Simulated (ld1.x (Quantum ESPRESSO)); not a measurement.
## titanium (Ti): ultrasoft pseudisation with revPBE, non-relativistic reference atom.

* Element: Ti (Z = 22)
* Generator: ld1.x (Quantum ESPRESSO) 7.5
* Type: ultrasoft
* Functional: revPBE
* Relativity: non-relativistic
* Frozen core: [Ar]
* Valence charge: 4
* Reference configuration: 3d3 4s1 4p0
* Partial waves: 4s (bound): rcut 2.40, rcutus 2.85 bohr; 4s channel at 2.8 Ry: rcut 2.40, rcutus 2.85 bohr; 4p (bound, empty): rcut 3.70, rcutus 3.95 bohr; 4p channel at 4.75 Ry: rcut 3.70, rcutus 3.95 bohr; 3d (bound): rcut 1.55, rcutus 1.75 bohr; 3d channel at 0.6 Ry: rcut 1.55, rcutus 1.75 bohr; 4f channel at 0.25 Ry: rcut 3.20, rcutus 3.70 bohr; 4f channel at 2.05 Ry: rcut 3.20, rcutus 3.70 bohr
* Local potential: all-electron potential smoothed inside 2.15 bohr (lloc = -1)
* Core correction: a·sin(br)/r model core inside 1.50 bohr
* Augmentation charge: built from norm-conserving waves at rcut, not smoothed further

All-electron outer shells of the reference configuration (revPBE, non-relativistic, ld1.x):

```
shell  level (eV)  outermost node (bohr)  outermost maximum (bohr)
   3p      -35.53                   0.37                      0.91
   4s       -3.60                   1.27                      3.11
   3d       -1.92                      –                      1.01
   4p       -1.09                   1.42                      4.25
```

Q: Does this generation succeed?

A: No. ld1.x (Quantum ESPRESSO) 7.5 stopped with "run_pseudo: Errors in PS-KS equation": the pseudo-atom solver did not find the valence states with the expected number of nodes, which is the usual sign of a ghost state. Before that it printed "Warning: n=1, l=0 expected 0 nodes, found 1".

Cost: the run behind this lasted 1 s of wall time on one thread (processor not recorded).
